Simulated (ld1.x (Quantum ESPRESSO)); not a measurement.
## Lr: TM pseudisation with PBE, fully relativistic reference atom.

```
Element                 : lawrencium (Lr)
Generator               : ld1.x (Quantum ESPRESSO) 7.5
Type                    : norm-conserving Troullier–Martins (Kleinman–Bylander form)
Functional              : PBE
Relativity              : fully relativistic
Frozen core             : [Xe] 4f14 5d10 6s2
Valence charge          : 23
Reference configuration : 5f14 6p6 6d0 7s1 7p2
Partial waves           : 6p (bound): rc 1.70 bohr; 6d (bound, empty): rc 2.90 bohr; 5f (bound): rc 1.15 bohr; 7s (bound): rc 2.25 bohr
Local potential         : the s channel
Core correction         : none
```

Open shells are filled in proportion to 2j + 1 (rel_dist='average').

Occupied shells without a wave of their own: 7p. They enter only through the test configuration that unscreens the potential.

Poles of the logarithmic derivatives, all-electron (AE) and pseudo (PS). s: poles at 0.9 (AE) and 0.7, 2.7 (PS) Ry. p1/2: poles at -3.5, 1.9 (AE) and -3.5, 3.0 (PS) Ry. p3/2: poles at -2.1, 2.9 (AE) and -2.1, 3.7 (PS) Ry. d3/2: poles at 0.2 (AE) and 0.2 (PS) Ry. d5/2: poles at 0.3 (AE) and 0.3 (PS) Ry. f5/2: poles at -1.2, 3.0 (AE) and -1.2, 4.4 (PS) Ry. f7/2: poles at -1.0, 3.0 (AE) and -1.0, 4.5 (PS) Ry. Test radius 3.15 bohr.

- Ghost test: no extra level below or beside the all-electron valence levels (p1/2, p3/2, d3/2, d5/2, f5/2, f7/2, s tested) (spherical-Bessel basis up to 400 Ry, 20 bohr box)
- Largest excitation error: +1945 meV (all-electron minus pseudo) for 5f13 6p6 6d0 7s0 7p0, out of 7 test configurations

Cost: the calculation behind this took 3.4 s on one thread (processor not recorded).
